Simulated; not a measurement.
Reactions of CH4BFO, SMILES `CB(O)F`.

Computed with an electronic-structure code on PBE0-D4/def2-TZVP structures; ΔE is electronic, products minus reactants. CBS: MP2 limit from def2 TZ/QZ plus the TZ coupled-cluster correction, frozen cores. This one scheme is used for every species, atoms too. Open shells (•) are unrestricted, without spin–orbit coupling. Spin–orbit coupling would lower the free atoms: a little for F. def2 core potentials past Kr. For Ge, I, Se, Te outer-core shells are correlated without core-valence functions, so the limit isn't a true one: a few kJ/mol of doubt a bond, and 10 to 20 or more in all where bonds break to atoms. Scalar relativity is left out up to krypton. Each species was taken in one conformer, which may not be the lowest.

```tsv
reaction	HF/CBS(def2) (kJ/mol)	MP2/CBS(def2) (kJ/mol)	CCSD(T)/CBS(def2) (kJ/mol)
`CB(O)F` + `C=CF` → `CB(O)/C=C/F` + H–F	151	117	122
`CB(O)F` + H₂Se → `CB(F)[SeH]` + H₂O	100	68	74
`CB(O)F` + `C=CF` → `C=C(F)B(O)F` + CH₄	-6	-8	-9
`CB(O)F` + F• → `CB([O])F`• + H–F	-36	-72	-76
`CB(O)F` + `CB(N)[TeH]` → `CB(C)O` + `NB(F)[TeH]`	30	35	33
`CB(O)F` + GeH₄ → `C[B](F)[GeH3]` + H₂O	188	159	158
`CB(O)F` + CH₃OH → `COB(O)F` + CH₄	-133	-122	-121
`CB(O)F` + HI → `CB(F)I` + H₂O	98	65	75
`CB(O)F` + `OCS` → `CB(O)SCO` + H–F	113	62	70
```

Largest T1 diagnostic: 0.018, for `CB([O])F`•.

Wall-clock times of runs on species here: PBE0-D4/def2-TZVP vibrational analysis (17 runs), 0.8 s to 3.3 min each. They ran on 2 to 4 threads of various AMD EPYC, Arm Neoverse and Intel Xeon processors (where recorded). Some shared hosts; development build.
